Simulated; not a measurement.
All-electron atom: Ce3+ in [Kr] 4d10 4f1 5s2 5p4 6p2 (not the ground configuration).

Calculated with a radial shooting solver on a logarithmic mesh with Libxc functionals: scalar-relativistic Kohn-Sham, PBE, spin-unpolarised, spherical densities, finite nucleus; Fermi nuclear charge, rms radius 4.8771 fm.

Energy parts (Ry):
total: -17712.6444
kinetic: 18772.5276
electron-nucleus: -42760.4781
Hartree: 6691.1683
exchange-correlation: -415.8622

Orbitals (lengths in bohr, moments of r in powers of bohr):
orbital  occ.  eigenvalue (Ry)      <r^4>
1s          2        -2962.309  1.776e-06
2s          2        -476.6290  0.0002930
2p          6        -427.1834  0.0002145
3s          2        -104.7663    0.01190
3p          6        -89.03750    0.01244
3d         10        -66.69149    0.01033
4s          2        -23.33919     0.3042
4p          6        -18.20160     0.3982
4d         10        -10.80170     0.6579
5s          2         -5.45563      8.179
5p          4         -4.07800      13.45
4f          1         -2.99565      3.425
5d          0         -2.27048      41.62
6s          0         -1.86651      172.2
6p          2         -1.49004      290.5
5f          0         -0.94380      434.1
7p          0         -0.72976       2872

The highest occupied level is 6p at -20.273 eV. The configuration is held as typed, so some empty levels lie below it. The density falls to 0.001 e/bohr^3 at r = 4.95 bohr.

Run on one thread of a shared host, so times are rough (Intel(R) Xeon(R) Platinum 8488C): 0.19 s of CPU time, 0.21 s wall, 15 iterations on 2297 mesh points.
